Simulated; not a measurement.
What each rung costs, and what it gives

Saddle point of CH₅ClF₂Si, singlet (SiHClF₂ ([F][SiH]([F])[Cl]) + CH₄ → CH₄F₂Si ([CH3][SiH]([F])[F]) + HCl; bonds formed: Si1–C7, Cl2–H6; bonds broken: Si1–Cl2, H6–C7), PBE0-D4/def2-TZVP structure:

```xyz
10
angstrom
Si -0.7160 0.3630 -0.6000
Cl -0.0748 2.0705 1.0505
F -0.8637 -0.8964 -1.5911
F -2.1075 0.2733 0.1407
H -0.3543 1.4010 -1.5601
H 0.4670 0.4930 0.7442
C 0.7536 -0.7027 0.3941
H 1.3971 -0.8903 -0.4633
H 1.4004 -0.5661 1.2706
H 0.0981 -1.5451 0.6143
```

Barriers are electronic and count from the start structure reached by relaxing down the imaginary mode.

Program: an electronic-structure code. Basis: as named in each row. Cores are frozen in the correlated methods. B3LYP uses VWN-RPA correlation. Extrapolation: Hartree–Fock as exp(−7.88 √X), correlation as X^−2.97.

Times are rough, for one single point on 8 threads of a shared host (Intel Xeon 6975P-C).

The estimate by CCSD(T) at an estimated basis limit (MP2 extrapolated from triple and quadruple zeta, plus CCSD(T) − MP2 in triple zeta) is 273.6 kJ/mol.

| method | basis | time (s) | barrier (kJ/mol) | method less estimate |
| --- | --- | --- | --- | --- |
| HF | STO-3G | under 1 | 480.3 | 206.7 |
| PBE-D4 | STO-3G | under 1 | 311.9 | 38.3 |
| SPW92 | def2-SVP | under 1 | 187.3 | -86.3 |
| B3LYP-D4 | 6-31G | under 1 | 249.7 | -23.8 |
| PBE-D4 | def2-SVP | under 1 | 229.1 | -44.5 |
| PBE0-D4 | def2-SVP | under 1 | 246.6 | -26.9 |
| SPW92 | def2-TZVPP | under 1 | 189.8 | -83.8 |
| PBE-D4 | def2-TZVPP | under 1 | 232.7 | -40.9 |
| BLYP-D4 | def2-TZVPP | under 1 | 260.3 | -13.3 |
| B3LYP-D4 | def2-TZVPP | under 1 | 271.5 | -2.1 |
| BHLYP-D4 | def2-TZVPP | under 1 | 292.3 | 18.7 |
| PBE0-D4 | def2-TZVPP | under 1 | 249.5 | -24.1 |
| CAM-B3LYP-D4 | def2-TZVPP | 1 | 275.3 | 1.8 |
| wB97M-V | def2-SVP | 1 | 260.5 | -13.1 |
| r2SCAN-D4 | def2-TZVPP | 1 | 247.0 | -26.6 |
| CCSD(T) | def2-SVP | 1 | 300.7 | 27.2 |
| r2SCAN0-D4 | def2-TZVPP | 1 | 258.0 | -15.6 |
| RPA on PBE | def2-TZVPP | 1 | 281.8 | 8.2 |
| B2PLYP | def2-TZVPP | 2 | 279.0 | 5.5 |
| PBE-QIDH | def2-TZVPP | 2 | 265.1 | -8.5 |
| B97M-V | def2-TZVPP | 2 | 269.5 | -4.0 |
| wB97X-V | def2-TZVPP | 2 | 271.4 | -2.1 |
| wB97M-V | def2-TZVPP | 2 | 265.3 | -8.3 |
| MP2 | def2-QZVPP | 6 | 269.6 | -4.0 |
| CCSD(T) | def2-TZVPP | 20 | 279.5 | 5.9 |

All methods are single points on the PBE0-D4 structures.

No T1 diagnostic of these runs exceeds 0.012.

Labels in which every atom is bracketed show which atoms are joined, not bond orders.
